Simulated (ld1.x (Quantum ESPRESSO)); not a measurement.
Plane-wave convergence, PAW potential for copper (Cu)

- Element: copper (Cu)
- Generator: ld1.x (Quantum ESPRESSO) 7.5
- Type: PAW
- Functional: PBE
- Relativity: scalar-relativistic
- Frozen core: [Ar]
- Valence charge: 11
- Reference configuration: 3d9 4s2 4p0
- Partial waves: 4s (bound): rcut 2.30, rcutus 2.45 bohr; 4s channel at 0.35 Ry: rcut 2.30, rcutus 2.45 bohr; 4p (bound, empty): rcut 2.60, rcutus 4.00 bohr; 4p channel at 1.95 Ry: rcut 2.60, rcutus 4.00 bohr; 3d (bound): rcut 1.35, rcutus 1.75 bohr; 3d channel at 1.3 Ry: rcut 1.35, rcutus 1.75 bohr
- Local potential: all-electron potential smoothed inside 2.60 bohr (lloc = -1)
- Core correction: Bessel-smoothed model core inside 1.80 bohr
- Augmentation charge: BESSEL, radius 1.45 bohr

The pseudo-atom Hamiltonian at the reference potential is diagonalised in spherical Bessel functions j_l(qr) that vanish at 20 bohr, with q² up to the cutoff. All-electron valence levels (Ry): 4s -0.4272, 4p -0.0861, 3d -0.6996.

Question: How do the lowest levels (Ry) of each channel move with the cutoff, and are there ghosts?

Answer:

```csv
cutoff (Ry),s #1,s #2,p #1,d #1,d #2,f #1,Σ f·Δε (mRy)
8,-0.4271,0.0044,-0.0861,-0.1524,0.0676,0.1138,4925.2
15,-0.4272,0.0044,-0.0861,-0.5751,0.0656,0.1138,1120.5
25,-0.4272,0.0044,-0.0861,-0.6882,0.0654,0.1138,102.9
35,-0.4272,0.0044,-0.0861,-0.6989,0.0653,0.1138,6.5
50,-0.4272,0.0044,-0.0861,-0.6994,0.0651,0.1138,1.8
70,-0.4272,0.0044,-0.0861,-0.6995,0.0651,0.1138,0.4
400,-0.4272,0.0044,-0.0861,-0.6996,0.0651,0.1138,0.0
```

Result: no extra level below or beside the all-electron valence levels (s, p, d, f tested); 10 mRy is reached at 35 Ry and 1 mRy at 55 Ry.

Test run stopped at test 1 of 7 (negative rho).

Timing: the run behind this took 0.8 s of wall time on one thread (processor not recorded).
